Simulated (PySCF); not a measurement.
Several orderings of computed values.

All species are isolated and taken at one optimised geometry, non-relativistic unless stated; the electronic structure was computed with PySCF and density fitting.

The conformers computed, where there is a choice (atom-mapped SMILES and torsion angles):
- `[CH2:1]=[CH:2][C:3](=[O:4])[O:5][CH:6]([F:7])[F:8]`: C1–C2–C3–O4 0°, C2–C3–O5–C6 180°, C3–O5–C6–F7 -121°
- `[CH2:1]=[N:2]/[CH:3]=[C:4]1/[C:5](=[CH2:6])[CH:7]=[C:8]1[C:9]#[N:10]`: C1–N2–C3–C4 180°
- `[CH2:1]=[C:2]([CH3:3])[SiH2:4][C@@H:5]([F:6])[S:7][CH3:8]`: C1–C2–Si4–C5 -4°, C2–Si4–C5–F6 61°, Si4–C5–S7–C8 172°
- `[CH3:1][O:2][C@@H:3]1[O:4][CH2:5][C@@H:6]1[C:7]([Cl:8])([Cl:9])[Cl:10]`: C1–O2–C3–O4 -70°, C5–C6–C7–Cl8 -166°
- `[PH-:1][c:2]1[cH:3][cH:4][cH:5][s:6]1`: H–P1–C2–C3 180°
- `[CH:1]#[C:2][C:3]#[C:4][CH2:5][Si@H:6]([PH2:7])[O:8][SiH3:9]`: C4–C5–Si6–P7 -55°, C5–Si6–O8–Si9 154°, H–P7–Si6–C5 9°, H–P7–Si6–C5 101°
- `[CH3:1]/[CH:2]=[CH:3]/[C:4]([CH3:5])([CH3:6])[SiH3:7]`: C2–C3–C4–C5 136°

The conformers of `C[C@@H]1[SiH2]SC[C@@]1(C)F`, `CC(C)O[C@H]1CC[SiH2]O1` and `FC(F)=C(F)P1C=CCC1` aren't listed.

**Question.** Rank by HOMO energy, highest first (PBE0/pcSseg-1 at GFN2-xTB geometries).
A. `CC(C)O[C@H]1CC[SiH2]O1`
B. `C=C(C)[SiH2][C@@H](F)SC`
C. `C[C@@H]1[SiH2]SC[C@@]1(C)F`
D. `C=N/C=C1/C(=C)C=C1C#N`
E. `CO[C@@H]1OC[C@@H]1C(Cl)(Cl)Cl`
F. `C=CC(=O)OC(F)F`

**Answer.** B (-6.79 eV), C (-6.90 eV), D (-7.09 eV), A (-7.65 eV), E (-7.93 eV), F (-8.93 eV).

**Question.** By how much do the two ends of that ranking differ?

**Answer.** By 2.14 eV, between `C=C(C)[SiH2][C@@H](F)SC` and `C=CC(=O)OC(F)F`.

**Question.** Rank by smallest rotational constant, highest first (GFN2-xTB).
A. `[PH-]C1=CC=CS1`
B. `P[Si@@H](CC#CC#C)O[SiH3]`
C. `C=N/C=C1/C(=C)C=C1C#N`
D. `C(=C)C(OC(F)F)=O`

**Answer.** A (1.386 GHz), D (1.020 GHz), C (0.693 GHz), B (0.340 GHz).

**Question.** By how much do the two ends of that ranking differ?

**Answer.** By 1.046 GHz, between `[PH-]c1cccs1` and `C#CC#CC[Si@H](P)O[SiH3]`.

**Question.** Rank by dipole moment, highest first (PBE0/pcSseg-1 at GFN2-xTB geometries).
A. `C/C=C/C(C)(C)[SiH3]`
B. `C=CC(=O)OC(F)F`
C. `C(/N=C)=C1/C(=CC1=C)C#N`
D. `C=C(C)[SiH2][C@@H](F)SC`

**Answer.** C (4.95 D), B (3.00 D), D (1.69 D), A (0.54 D).

**Question.** By how much do the two ends of that ranking differ?

**Answer.** By 4.41 D, between `C=N/C=C1/C(=C)C=C1C#N` and `C/C=C/C(C)(C)[SiH3]`.

**Question.** Rank by HOMO–LUMO gap, highest first (PBE0/pcSseg-1 at GFN2-xTB geometries).
A. `CC(C)O[C@H]1CC[SiH2]O1`
B. `C=C(C)[SiH2][C@@H](F)SC`
C. `CO[C@@H]1OC[C@@H]1C(Cl)(Cl)Cl`
D. `FC(F)=C(F)P1C=CCC1`

**Answer.** A (8.30 eV), C (7.35 eV), B (6.58 eV), D (6.22 eV).

**Question.** By how much do the two ends of that ranking differ?

**Answer.** By 2.08 eV, between `CC(C)O[C@H]1CC[SiH2]O1` and `FC(F)=C(F)P1C=CCC1`.

Time and hardware: 10 timed runs behind this (PBE0/pcSseg-1 NMR shielding; inputs of 10 to 23 atoms) took 11 s to 2.1 min of wall time each (median 39 s), on one thread of various AMD EPYC, Arm Neoverse and Intel Xeon processors (where recorded). Some hosts were shared with other jobs, which can slow a run.
